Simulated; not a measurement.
sulfur atom (S), triplet.

The program was given this input:
Input:
```yaml
crystal:
  periodic: [false, false, false]
  atoms:
    - {symbol: S, position_ang: [0.00000000, 0.00000000, 0.00000000]}
basis:
  gaussian:
    orbitals: 3-21G.json
hamiltonian:
  xc: b3lyp
magnetization: {spin_polarized: true, initial_magnetization: 2}
```
The basis file holds 3-21G in the JSON format of the Basis Set Exchange.

Problem. Predict the total energy from B3LYP/3-21G.

Solution. -396.1622 Eh

Problem. Estimate the number of basis functions that B3LYP/3-21G returns for this input.

Solution. 13
